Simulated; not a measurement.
Values are calculated unless marked as measured or tabulated.
All-electron atom: Mg V in 1s1 2s2 2p4 3d1 (not the ground configuration). Level of theory: scalar-relativistic Kohn-Sham, PBEsol, spin-polarised, spherical densities, point nucleus; open shells are filled with parallel spins first (a radial shooting solver on a logarithmic mesh with Libxc functionals).

Normalised radial functions P(r) = r R(r), r in bohr:

r	1s up	2s down
0.005934	0.4602	0.1304
0.007483	0.5691	0.1612
0.009437	0.7004	0.1983
0.0119	0.8567	0.2423
0.01501	1.0399	0.2937
0.01893	1.2500	0.3522
0.02387	1.4842	0.4166
0.0301	1.7352	0.4840
0.03827	1.9982	0.5514
0.04826	2.2334	0.6055
0.06086	2.4198	0.6361
0.07676	2.5213	0.6266
0.0968	2.5012	0.5575
0.1221	2.3331	0.4099
0.154	2.0148	0.1717
0.1942	1.5802	-0.1530
0.2448	1.0995	-0.5352
0.3113	0.6456	-0.9265
0.3925	0.3189	-1.2149
0.495	0.1247	-1.3347
0.6243	0.0364	-1.2490
0.7873	0.0074	-0.9893
0.9929	0.0010	-0.6500
1.252	0.0001	-0.3437
1.579	0.0000	-0.1401
1.991	0.0000	-0.0412
2.532	0.0000	-0.0075
3.193	0.0000	-0.0009
4.026	0.0000	-0.0001
5.078	0.0000	0.0000
6.404	0.0000	0.0000

1s up: eigenvalue -1505.1 eV, 0 radial nodes, <r> = 0.127 bohr, 90 % of the charge inside 0.226 bohr. 2s down: eigenvalue -181.98 eV, 1 radial node at r = 0.175 bohr, <r> = 0.615 bohr, 90 % of the charge inside 0.959 bohr.

The calculation behind this took 0.11 s on one thread (processor not recorded).
